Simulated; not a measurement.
All-electron atom: Pm4+ in [Xe] 4f2 5d1 (not the ground configuration). Method: Dirac Kohn-Sham, SOGGA, spin-unpolarised, spherical densities, finite nucleus; open shells fill j = l - 1/2 first; Fermi nuclear charge, rms radius 4.962 fm; computed with a radial shooting solver on a logarithmic mesh with Libxc functionals.

Normalised radial functions P(r) = r R(r) (large component), r in bohr:

r	5d3/2	5d5/2
0.001097	0.0000	0.0000
0.001676	0.0000	0.0000
0.002562	0.0000	0.0000
0.003914	0.0001	0.0001
0.006029	0.0004	0.0003
0.009213	0.0013	0.0010
0.01408	0.0038	0.0032
0.02169	0.0113	0.0099
0.03314	0.0307	0.0280
0.05063	0.0752	0.0705
0.07737	0.1563	0.1499
0.1192	0.2498	0.2451
0.1821	0.2365	0.2396
0.2783	-0.0170	-0.0043
0.4286	-0.3634	-0.3543
0.655	-0.2801	-0.2912
1.001	0.3230	0.2994
1.529	0.7979	0.7873
2.356	0.6371	0.6455
3.6	0.2157	0.2243
5.501	0.0230	0.0247

5d3/2: eigenvalue -38.757 eV, 2 radial nodes at r = 0.273, 0.817 bohr, <r> = 1.94 bohr, 90 % of the charge inside 2.85 bohr. 5d5/2 (empty): eigenvalue -38.207 eV, 2 radial nodes at r = 0.277, 0.828 bohr, <r> = 1.96 bohr, 90 % of the charge inside 2.89 bohr.

The calculation behind this needed 0.14 s on one thread (processor not recorded).
